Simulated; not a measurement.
Two isomers of C3H7NSi: A = `C/C=C1\N[SiH2]1`, B = `C#CN(C)[SiH3]`.

Gas-phase electronic energies from the program, PBE0-D4/def2-TZVP geometries. CCSD(T)/CBS adds triple-zeta CCSD(T) − MP2 to the extrapolated MP2 energy (def2 sets, frozen cores). Functionals use def2-TZVPP. B3LYP here is the variant with VWN-RPA as its local correlation; programs differ in this.

A:

Z-matrix (Å, degrees):
```
C
C 1 1.493
H 1 1.094 2 111.2
H 1 1.096 2 111.7 3 119.2
H 1 1.092 2 111.5 3 -120.1
C 2 1.326 1 124.3 3 127.4
H 2 1.085 1 118.0 3 -52.3
Si 6 1.800 2 160.1 1 163.1
N 6 1.416 2 135.6 1 0.3
H 8 1.479 6 125.5 2 97.8
H 8 1.481 6 119.5 2 -61.2
H 9 1.009 6 123.5 2 39.2
```

B:

```xyz
12

C     2.115    1.383   -0.086
C     1.111    0.727    0.029
N    -0.007    0.006    0.155
C     0.075   -1.198    0.973
Si   -1.351    0.342   -0.904
H     2.995    1.970   -0.183
H     0.728   -1.950    0.520
H    -0.923   -1.623    1.087
H     0.462   -0.952    1.965
H    -1.487    1.811   -1.028
H    -2.545   -0.269   -0.268
H    -1.173   -0.248   -2.259
```

(1) Which isomer does CCSD(T)/CBS put lower? Give the gap. (Best estimate.)

(2) Give E(B) − E(A) in kcal/mol with PBE-D4, HF/def2-TZVPP, B3LYP-D4, MP2/def2-TZVPP, PBE0-D4, CCSD/def2-TZVPP, LDA (SPW92). (Best estimate.)

(3) Does the order hold for the free energy at 298.15 K (harmonic terms from PBE0-D4)? (Estimate.)

Largest T1 diagnostic: 0.013.

Results:

(1) Computed: A, by 6.8 kcal/mol.

(2) Computed: PBE-D4 12.9, HF/def2-TZVPP -2.1, B3LYP-D4 6.1, MP2/def2-TZVPP 5.6, PBE0-D4 11.7, CCSD/def2-TZVPP 4.8, LDA (SPW92) 15.8. The order is the other way round with HF/def2-TZVPP.

(3) The program gave: Yes: G(B) − G(A) = +3.7 kcal/mol.

In def2-TZVPP, CCSD(T) changes the Hartree–Fock value by +8.0 kcal/mol (the triples alone add +1.1 kcal/mol) and MP2 changes it by +7.7 kcal/mol. At CCSD(T), def2-SVP lies −3.3 kcal/mol from the extrapolated value and def2-TZVPP −0.9 kcal/mol.

Wall times of runs on species here (12 atoms): PBE-D4/def2-TZVPP single point (2 runs), 2.1 to 3.4 s each; PBE0-D4/def2-TZVPP single point (2 runs), 2.4 to 3.6 s each; B3LYP-D4/def2-TZVPP single point (2 runs), 3.9 to 5.5 s each; PBE0-D4/def2-TZVP relaxation (2 runs), 30 to 32 s each; CCSD(T)/def2-TZVPP single point (2 runs), 97 s to 2.1 min each; PBE0-D4/def2-TZVP vibrational analysis (2 runs), 2.2 min each. They ran on 4 threads of AMD EPYC 7R13 or Arm Neoverse V2. The hosts were shared with other jobs. The program was a development build.
